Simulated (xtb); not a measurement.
Intended: F2O2W, charge -1, doublet, geometry from GFN2-xTB (such geometries of metal compounds can be far from the true shape) (the multiplicity is a formal guess), GFN2-xTB with ALPB(water) run with xtb.

Here is a job for xtb.
```
$ xtb mol.xyz --gfn 2 --chrg -1 --uhf 1 --alpb water --json

# file mol.xyz
5

W     0.12437238   -0.02668928    0.04204265
O     1.37443193   -0.37267944   -1.05924020
O     0.24164831   -0.02853439    0.53884173
F    -1.06914879    1.50648899   -0.51881320
F    -1.63322329   -0.92658236   -0.39469247
```

Output, abridged:

```
   ID    Z sym.   atoms
    1   74 W      1
    2    8 O      2, 3
    3    9 F      4, 5

           -------------------------------------------------
          |                Calculation Setup                |
           -------------------------------------------------

           -------------------------------------------------
          |                 G F N 2 - x T B                 |
           -------------------------------------------------

      * Solvation model:               ALPB
        Solvent                        water
        Parameter file                 internal GFN2-xTB/ALPB
        Dielectric constant                8.0200E+01
        Reference state                gsolv [1 M gas/solution]
        Free energy shift                  1.0808E-03 Eh       6.7819E-01 kcal/mol
        Temperature                        2.9815E+02 K
        Density                            1.0000E+00 kg/L
        Solvent mass                       1.8000E+01 g/mol
        Interaction kernel             P16
        Born radius scaling (c1)           1.4744E+00
        Born radii integrator          GBOBC
        Born offset                        0.0000E+00 a0       0.0000E+00 AA
        H-bond correction              true
        Ion screening                  false
        Surface tension                    1.0000E-05 Eh       1.5569E+01 dyn/cm
        Grid points                               230 per atom

          ...................................................
          :                      SETUP                      :
          :.................................................:
          :  # basis functions                  26          :
          :  # atomic orbitals                  25          :
          :  # shells                           11          :
          :  # electrons                        33          :
          :  max. iterations                   250          :
          :  Hamiltonian                  GFN2-xTB          :
          :  restarted?                      false          :
          :  GBSA solvation                   true          :
          :  PC potential                    false          :
          :  electronic temp.          300.0000000     K    :
          :  accuracy                    1.0000000          :
          :  -> integral cutoff          0.2500000E+02      :
          :  -> integral neglect         0.1000000E-07      :
          :  -> SCF convergence          0.1000000E-05 Eh   :
[...]
        24                          0.3871518              10.5349
        25                          0.6953153              18.9205
      -------------------------------------------------------------
                  HL-Gap            0.0968633 Eh            2.6358 eV
             Fermi-level           -0.2440035 Eh           -6.6397 eV

     #   Z          covCN         q      C6AA      α(0)
     1  74 W        3.149     0.662   442.575    46.399
     2   8 O        0.855    -0.586    25.784     6.808
     3   8 O        0.856    -0.179    17.722     5.644
     4   9 F        0.744    -0.449    14.155     4.443
     5   9 F        0.744    -0.449    14.155     4.443

 Mol. C6AA /au·bohr⁶  :       1371.067581
 Mol. C8AA /au·bohr⁸  :     112170.780039
 Mol. α(0) /au        :         67.737882

Wiberg/Mayer (AO) data.
largest (>0.10) Wiberg bond orders for each atom

 ---------------------------------------------------------------------------
     #   Z sym  total        # sym  WBO       # sym  WBO       # sym  WBO
 ---------------------------------------------------------------------------
     1  74 W    6.173 --     3 O    2.396     2 O    2.075     5 F    0.851
                             4 F    0.851
     2   8 O    2.273 --     1 W    2.075     3 O    0.111
     3   8 O    2.572 --     1 W    2.396     2 O    0.111
     4   9 F    0.957 --     1 W    0.851
     5   9 F    0.957 --     1 W    0.851
 ---------------------------------------------------------------------------

Topologies differ in total number of bonds
Writing topology from bond orders to xtbtopo.mol

molecular dipole:
                 x           y           z       tot (Debye)
 q only:        0.842      -0.103       1.819
   full:        0.596      -0.073       1.279       3.591
molecular quadrupole (traceless):
                xx          xy          yy          xz          yz          zz
 q only:       -5.804       1.837       1.334       1.584      -0.230       4.469
  q+dip:       -6.118       1.895       1.417       0.885      -0.060       4.701
   full:       -6.361       1.913       1.186       1.163      -0.089       5.175

           -------------------------------------------------
          | TOTAL ENERGY               61.426813640910 Eh   |
          | GRADIENT NORM             374.341529800604 Eh/α |
          | HOMO-LUMO GAP               2.635784224157 eV   |
           -------------------------------------------------

normal termination of xtb
```

Question: Diagnose this run.

Answer: Atom 3 was placed far too close to atom 1. The run ends without an error, but with the wrong result: 61.42681 Eh against -20.48002 Eh for the correct input (81.91 Eh). Signs: gap 2.64 eV in place of 2.28 eV; gradient norm 374.342 Eh/bohr in place of 0.011 Eh/bohr. Mend: move it back to a bonding distance.
```diff
-O     0.24164831   -0.02853439    0.53884173
+O      0.51529214    -0.03283966     1.69803959
```
